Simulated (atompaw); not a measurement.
## Building the PAW (atompaw) potential for V (PBEsol, scalar-relativistic).

* Element: V
* Generator: atompaw 4.2.0.5
* Type: PAW
* Functional: PBEsol
* Relativity: scalar-relativistic
* Frozen core: [Ar]
* Valence charge: 5
* Reference configuration: 3d3 4s2 4p0
* Partial waves: 4s (bound): rc 3.00 bohr; 4s channel at 0.5 Ry: rc 3.00 bohr; 4p (bound, empty): rc 3.00 bohr; 4p channel at 1.9 Ry: rc 3.00 bohr; 3d (bound): rc 2.00 bohr; 3d channel at -0.05 Ry: rc 2.00 bohr
* Local potential: troulliermartins scheme with l = 3 at 0.5 Ry, radius 2.95 bohr
* Core correction: smooth core density matched at 2.45 bohr
* Augmentation charge: besselshape compensation charge, radius 2.80 bohr; PAW radius 3.00 bohr; waves and projectors: custom polynom gramschmidtortho

All-electron outer shells of the reference configuration (PBEsol, scalar-relativistic, ld1.x):

```csv
shell,level (eV),outermost node (bohr),outermost maximum (bohr)
3s,-70.03,0.38,0.82
3p,-43.95,0.35,0.84
3d,-5.18,–,0.90
4s,-4.72,1.17,2.76
4p,-1.43,1.30,3.63
```

Problem. Does this generation succeed?

Solution. No. atompaw 4.2.0.5 stopped with "atompaw: The overlap operator has at least one negative eigenvalue!": the overlap operator built from these waves and projectors is not positive definite.

Time and hardware: the atompaw run behind this lasted 4.3 s of wall time on one thread (processor not recorded).
